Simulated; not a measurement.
Stepwise reaction of `F[SiH2]C[SiH3]` with water, as a gas-phase model of exchange steps in deposition or etching. ΔE in kJ/mol.

Program: an electronic-structure code. Geometries: PBE0-D4/def2-TZVP. ΔE: electronic, gas phase. CCSD(T)/CBS is the MP2 limit (def2-TZVPP, def2-QZVPP) plus CCSD(T) − MP2 in def2-TZVPP, frozen cores. This one scheme is used for every species. Functionals use def2-TZVPP. B3LYP here is the variant with VWN-RPA as its local correlation; programs differ in this. Each species was taken in one conformer, which may not be the lowest.

| step | reaction | PBE-D4 | B3LYP-D4 | ωB97M-V | CCSD(T)/CBS |
| --- | --- | --- | --- | --- | --- |
| 1 | `F[SiH2]C[SiH3]` + H₂O → `O[SiH](F)C[SiH3]` + H₂ | -90.6 | -96.0 | -97.4 | -93.9 |
| 2 | `O[SiH](F)C[SiH3]` + H₂O → `O[SiH2]C[SiH](O)F` + H₂ | -85.0 | -91.9 | -92.0 | -88.1 |
| 3 | `O[SiH2]C[SiH](O)F` + H₂O → `O[SiH](O)C[SiH](O)F` + H₂ | -100.9 | -105.8 | -108.2 | -102.8 |

(1) By hand: ΔE of the 3 steps together at CCSD(T)/CBS.

## Answers

(1) (-93.9) + (-88.1) + (-102.8) = -284.8 kJ/mol, or -94.9 kJ/mol a step.

In ΔE step 3 is the lowest and step 2 the highest. All are downhill at CCSD(T)/CBS. PBE-D4 differs from CCSD(T)/CBS by 1.9 to 3.3 kJ/mol a step. Isolated molecules leave out the surface, adducts and barriers. Largest T1 diagnostic: 0.012.

Wall-clock times of runs on species here (2 to 14 atoms): B97M-V/def2-TZVPP single point (2 runs), 0.15 to 0.55 s each on 2 threads; PBE0-D4/def2-TZVP relaxation (6 runs), 0.15 to 72 s each on 2 to 4 threads, plus one NVIDIA H100 GPU for 2 of the runs. They ran on various AMD EPYC and Arm Neoverse processors (where recorded). Some hosts and some GPUs were shared with other jobs. The program was a development build.
